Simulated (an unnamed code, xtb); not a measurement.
PBE against PBE0-D3(BJ) for [Si(O)H]+, multiplicity 1. Each level is taken at its own relaxed geometries (xtb for GFN1-xTB, GFN2-xTB; the unnamed code for the rest; where no basis is named, def2-TZVP; correlated levels with the program's default frozen cores; DFT functionals carry a dispersion term only where D3 is named).

The structure compared is the lowest at PBE0-D3(BJ) among those that both levels reach and that pass the checks made (modes over 15 cm⁻¹, clear bonding, no singlet with degenerate open orbitals and, where defined, T1 under 0.022 for singlets or 0.03 for open shells and <S²> within 0.1 of the pure value). Its geometry at PBE:

```xyz
3

Si    -0.0022     0.0000     0.0000
O      1.5039     0.0000     0.0423
H     -1.5018     0.0000    -0.0422
```
Charge +1, spin multiplicity 1.

```
quantity                               GFN1-xTB  GFN2-xTB  HF/STO-3G     HF    PBE  PBE0-D3(BJ)    MP2
-------------------------------------  --------  --------  ---------  -----  -----  -----------  -----
mean O–Si bond (Å)                        1.488     1.481      1.483  1.451  1.507          [?]  1.510
mean Si–H bond (Å)                        1.419     1.449      1.448  1.461  1.500          [?]  1.475
highest mode (cm⁻¹)                        2350      2410       2737   2394   2134          [?]   2292
harmonic zero-point energy (kcal/mol)      6.44      7.39       7.15   7.05   6.01          [?]   6.28
```

### Question
Estimate the withheld PBE0-D3(BJ) values from the levels shown.

### Answer

- mean O–Si bond (Å), PBE0-D3(BJ): 1.485
- mean Si–H bond (Å), PBE0-D3(BJ): 1.485
- highest mode (cm⁻¹), PBE0-D3(BJ): 2228
- harmonic zero-point energy (kcal/mol), PBE0-D3(BJ): 6.37

PBE − PBE0-D3(BJ): mean O–Si bond (Å) +0.022; mean Si–H bond (Å) +0.015; highest mode (cm⁻¹) -94; harmonic zero-point energy (kcal/mol) -0.35.

The ab initio and DFT runs are restricted. Only some starts were tried; other isomers or loose complexes may lie lower. Modes are matched by rank, not by symmetry. CCSD(T) was run as well, but none of its ends passes the checks.

PBE0-D3(BJ) is itself an approximate functional, so these are differences between two approximations. Differences are taken before rounding.
Bonds are judged by distance (1.2 times the sum of covalent radii, 1.32 for bridging hydrogen, 1.5 where pieces are held stiffly; atoms across a flat four-ring of two O, N, S or halogen bridges, and doubly bridged s-block atoms, are not joined).
